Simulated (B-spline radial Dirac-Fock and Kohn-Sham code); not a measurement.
X-ray scattering factor of Fe¹⁶⁺

System: the Fe¹⁶⁺ ion, configuration [He] 2s2 2p6.

Calculated with an atomic code on a B-spline grid, using configuration-average Dirac-Fock orbitals. f₀ is the Fourier transform of the spherical electron density, S the Waller-Hartree incoherent function, and s = sin θ/λ. The electron scattering factor follows from the Mott-Bethe formula f_e = 0.023934 Å⁻¹·(Z − f₀)/s².

```csv
s (Å⁻¹),f₀,S,f_e (Å)
0,10.000,0.000,–
0.03,9.996,0.004,425.592
0.04,9.993,0.008,239.438
0.05,9.990,0.012,153.276
0.06,9.985,0.017,106.472
0.08,9.974,0.030,59.933
0.1,9.959,0.047,38.393
0.13,9.931,0.080,22.757
0.16,9.895,0.121,15.057
0.2,9.837,0.188,9.671
0.25,9.747,0.291,6.224
0.31,9.615,0.442,4.081
0.39,9.400,0.685,2.612
0.48,9.111,1.010,1.754
0.6,8.658,1.508,1.153
0.75,8.013,2.202,0.765
0.94,7.123,3.126,0.511
1.18,5.984,4.254,0.344
1.47,4.727,5.435,0.236
1.84,3.454,6.573,0.159
2.3,2.414,7.493,0.107
2.88,1.720,8.176,0.070
3.59,1.340,8.687,0.046
```

f₀ starts at the number of electrons, 10, and has fallen to half at s ≈ 1.41 Å⁻¹. The sum of ⟨r²⟩ over the electrons is 0.5585 bohr². For an ion f_e diverges as s goes to zero, because of the net charge.
